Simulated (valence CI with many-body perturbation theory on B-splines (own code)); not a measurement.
# Energy levels of Ra LXXV

Calculated by valence CI with perturbative core correlation (CI+MBPT): four valence electrons over a frozen Dirac-Fock core [Ne], a basis of 11 s, 11 p, 10 d, 8 f, 5 g, 2 h functions for each j, with the one-electron correlation potential Σ1, the two-electron term Σ2, the three-electron term Σ3, Breit, model QED; selected CI, second order for the rest, scaled by the run's own slope (own B-spline code, finite nucleus).

No measured spectrum was set against this ion. As an estimate, large intervals hold to a few tenths of a per cent, small ones and those within an open d or f shell to about a per cent. Among the levels kept, up to 590 cm⁻¹ of a level comes from second order outside the variational space, and about a tenth of that is noise between levels of different J, which matters for small intervals.

Levels 136 to 165 of 165, with energies above the lowest level, (3s^2 3p1/2^2) J=0. "Leading %" is the weight of the configuration and term that name the level; weights of strongly mixed levels are sums over their largest components and can fall short. In the jj column 3d3/2^4 stands for four electrons in 3d with j = 3/2.

```tsv
No.	Configuration	Term	J	E (× 10³ cm⁻¹)	Leading %	Second component	g	Leading jj
136	3s 3p2 3d	3P	0	25658	66	29 % 3s 3p2 3d 1S		3s 3p3/2^2 3d5/2 (95 %)
137	3s 3p2 3d	3P	1	25726	42	19 % 3s 3p2 3d 3S	1.478	3s 3p3/2^2 3d5/2 (98 %)
138	3s 3p2 3d	3D	3	25734	42	21 % 3s 3p2 3d 1F	1.222	3s 3p3/2^2 3d5/2 (98 %)
139	3s 3p2 3d	3D	3	25907	75	6 % 3s 3p2 3d 3F	1.289	3s 3p3/2^2 3d5/2 (99 %)
140	3s 3p2 3d	3P	2	25914	32	30 % 3s 3p2 3d 3D	1.298	3s 3p3/2^2 3d5/2 (97 %)
141	3s 3p2 3d	3F	4	25943	61	17 % 3s 3p2 3d 1G	1.169	3s 3p3/2^2 3d5/2 (99 %)
142	3p3 3d	3F°	2	25979	40	18 % 3p3 3d 3D°	0.993	3p1/2 3p3/2^2 3d3/2 (84 %)
143	3p3 3d	5D°	1	26029	40	38 % 3p3 3d 3D°	1.003	3p1/2 3p3/2^2 3d3/2 (92 %)
144	3s 3p2 3d	3D	3	26045	50	18 % 3s 3p2 3d 1F	1.254	3s 3p3/2^2 3d5/2 (98 %)
145	3s 3p2 3d	1D	2	26056	45	28 % 3s 3p2 3d 3D	1.078	3s 3p3/2^2 3d5/2 (98 %)
146	3p3 3d	5D°	0	26083	50	21 % 3p3 3d 1S°		3p1/2 3p3/2^2 3d3/2 (92 %)
147	3p3 3d	3F°	3	26114	32	29 % 3p3 3d 3G°	1.048	3p1/2 3p3/2^2 3d3/2 (92 %)
148	3p3 3d	3G°	4	26141	44	34 % 3p3 3d 1G°	1.040	3p1/2 3p3/2^2 3d3/2 (87 %)
149	3s 3p2 3d	1P	1	26184	35	29 % 3s 3p2 3d 3P	1.051	3s 3p3/2^2 3d5/2 (98 %)
150	3p3 3d	5D°	2	26282	21	12 % 3p3 3d 1D°	1.147	3p1/2 3p3/2^2 3d3/2 (69 %)
151	3s 3p 3d2	5D°	1	26305	21	16 % 3p3 3d 3P°	1.232	3s 3p3/2 3d3/2^2 (57 %)
152	3s 3p2 3d	1D	2	26307	35	26 % 3s 3p2 3d 3P	1.113	3s 3p3/2^2 3d5/2 (97 %)
153	3p3 3d	3F°	2	26347	50	14 % 3p3 3d 1D°	0.861	3p1/2 3p3/2^2 3d3/2 (75 %)
154	3p3 3d	3D°	3	26352	16	14 % 3p3 3d 1F°	1.139	3p1/2 3p3/2^2 3d3/2 (64 %)
155	3s 3p 3d2	5D°	0	26475	71	20 % 3s 3p 3d2 3P°		3s 3p3/2 3d3/2^2 (92 %)
156	3s 3p 3d2	5F°	3	26541	18	15 % 3s 3p 3d2 5G°	1.087	3s 3p3/2 3d3/2^2 (78 %)
157	3p3 3d	3S°	1	26542	16	13 % 3p3 3d 3P°	1.085	3p1/2 3p3/2^2 3d3/2 (61 %)
158	3s 3p 3d2	5F°	2	26579	20	13 % 3s 3p 3d2 5D°	1.145	3s 3p3/2 3d3/2^2 (60 %)
159	3s 3p 3d2	3F°	4	26586	26	22 % 3s 3p 3d2 3G°	1.148	3s 3p3/2 3d3/2^2 (87 %)
160	3p3 3d	3D°	1	26627	23	19 % 3s 3p 3d2 5D°	1.030	3p1/2 3p3/2^2 3d3/2 (66 %)
161	3s 3p 3d2	3P°	2	26816	26	18 % 3s 3p 3d2 5P°	1.504	3s 3p3/2 3d3/2^2 (79 %)
162	3s 3p 3d2	3D°	1	26928	38	12 % 3s 3p 3d2 1P°	0.815	3s 3p3/2 3d3/2^2 (81 %)
163	3s 3p 3d2	3F°	2	26950	42	14 % 3s 3p 3d2 1D°	0.880	3s 3p3/2 3d3/2^2 (87 %)
164	3s 3p 3d2	3G°	3	26997	40	13 % 3s 3p 3d2 1F°	0.963	3s 3p3/2 3d3/2^2 (79 %)
165	3s 3p 3d2	3P°	1	27273	20	17 % 3s 3p 3d2 3D°	1.056	3s 3p3/2 3d3/2^2 (81 %)
```

Run time: a run of the calculation behind this needed 1.8 min of wall time on one thread of Arm Neoverse V2. The host was shared with other jobs, which can slow a run.
